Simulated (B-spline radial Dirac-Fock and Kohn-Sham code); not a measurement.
Level of theory: Dirac-Hartree-Slater photoionisation with all multipoles and Dirac-Fock thresholds; a radial atomic solver. Kinetic energies are from the vacuum level. Open shells are spread statistically over j, without multiplet splitting. Without correlation, outer binding energies are uncertain by a few eV, most for open f shells.

Q: A free atom or ion in its tabulated ground configuration is ionised with 3350 eV photons and gives these photoelectron lines. Identify it and assign the lines.

```tsv
kinetic energy (eV)	relative cross section
1588.6	54.1
1771.6	53.4
1812.6	100.0
3017.0	9.1
3080.4	6.4
3086.3	12.0
3195.9	1.6
3196.8	2.3
```

A: Se⁶⁺, [Ar] 3d10. Binding energies are hν less the kinetic energy: 2s 1761.4 eV, 2p1/2 1578.4 eV, 2p3/2 1537.4 eV, 3s 333.0 eV, 3p1/2 269.6 eV, 3p3/2 263.7 eV, 3d3/2 154.1 eV, 3d5/2 153.2 eV.

Q: A free atom or ion in its tabulated ground configuration is ionised with 6120 eV photons and gives these photoelectron lines. Identify it and assign the lines.

| kinetic energy (eV) | relative cross section |
| --- | --- |
| 217.6 | 46.9 |
| 909.5 | 75.6 |
| 1208.4 | 100.0 |
| 3902.8 | 4.1 |
| 4115.2 | 5.2 |
| 4561.9 | 13.7 |
| 4892.8 | 14.3 |
| 4970.7 | 18.9 |
| 5407.8 | 6.6 |
| 5429.2 | 8.0 |
| 5568.2 | 1.3 |
| 5658.7 | 1.6 |
| 5775.0 | 3.7 |
| 5908.3 | 3.1 |
| 5925.6 | 4.0 |
| 6043.4 | 0.28 |
| 6063.3 | 0.56 |
| 6075.8 | 0.89 |
| 6078.4 | 1.1 |

A: Lr³⁺, [Rn] 5f14. Binding energies are hν less the kinetic energy: 3p3/2 5902.4 eV, 3d3/2 5210.5 eV, 3d5/2 4911.6 eV, 4s 2217.2 eV, 4p1/2 2004.8 eV, 4p3/2 1558.1 eV, 4d3/2 1227.2 eV, 4d5/2 1149.3 eV, 4f5/2 712.2 eV, 4f7/2 690.8 eV, 5s 551.8 eV, 5p1/2 461.3 eV, 5p3/2 345.0 eV, 5d3/2 211.7 eV, 5d5/2 194.4 eV, 6p1/2 76.61 eV, 6p3/2 56.70 eV, 5f5/2 44.19 eV, 5f7/2 41.62 eV.

Q: A free atom or ion in its tabulated ground configuration is ionised with 6420 eV photons and gives these photoelectron lines. Identify it and assign the lines.

```csv
kinetic energy (eV),relative cross section
2866.4,56.5
3137.1,56.3
3279.6,100.0
5657.0,11.0
5763.3,8.1
5788.5,14.5
5975.9,2.5
5980.6,3.5
6211.7,2.3
6249.1,1.5
6253.7,2.6
6305.3,0.079
6305.9,0.11
```

A: Rh⁷⁺, [Kr] 4d2. Binding energies are hν less the kinetic energy: 2s 3553.6 eV, 2p1/2 3282.9 eV, 2p3/2 3140.4 eV, 3s 763.0 eV, 3p1/2 656.7 eV, 3p3/2 631.5 eV, 3d3/2 444.1 eV, 3d5/2 439.4 eV, 4s 208.3 eV, 4p1/2 170.9 eV, 4p3/2 166.3 eV, 4d3/2 114.7 eV, 4d5/2 114.1 eV.

Values without a named source are computed, but for edge energies of neutral atoms, which are taken from tables.

Of two of the runs behind this, the shorter needed 3.8 s of wall time and the longer 5.6 s, on one thread of AMD EPYC 7R43 (Zen 3) or Intel Xeon Platinum 8259CL (Skylake/Cascade Lake). The hosts were shared with other jobs, which can slow a run.
